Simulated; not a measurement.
The gradient vanishes at this geometry of C2H7Al, reached from a start meant as Al(Me)2H.

```xyz
10

Al    -0.0001    -0.5559     0.0000
C      1.7386     0.2966     0.0000
H      2.6819     0.8119     0.0000
H      1.8267    -0.7872     0.0000
H      0.9161     1.0154     0.0000
C     -1.7385     0.2971     0.0000
H     -2.6816     0.8127     0.0000
H     -1.8269    -0.7867     0.0000
H     -0.9158     1.0157     0.0000
H     -0.0003    -2.1194     0.0000
```
Charge 0, spin multiplicity 1.

Task: Minimum or saddle, according to PBE0/def2-TZVP, restricted as run?

Result: Saddle of order 5, 1403i, 1271i, 291i, 171i, 116i cm⁻¹. Vibrational wavenumbers (cm⁻¹): 1403i, 1271i, 291i, 171i, 116i, 284, 286, 507, 586, 637, 691, 719, 757, 1443, 1448, 1563, 1599, 2005, 3021, 3062, 3252, 3288, 3318, 3318. The lowest imaginary mode moves mainly H5, H9, H8, H4. Stepping along it and relaxing lowers the energy by 117.1 kcal/mol: the close Al–H contacts of the shown geometry (to H5 and H9, and almost as short to H4 and H8) open, giving the intended bonding, SMILES [CH3][AlH][CH3], and the point group is then C2 (minimum). The drop is so large because both carbons are planar in the shown geometry and become tetrahedral on relaxing.
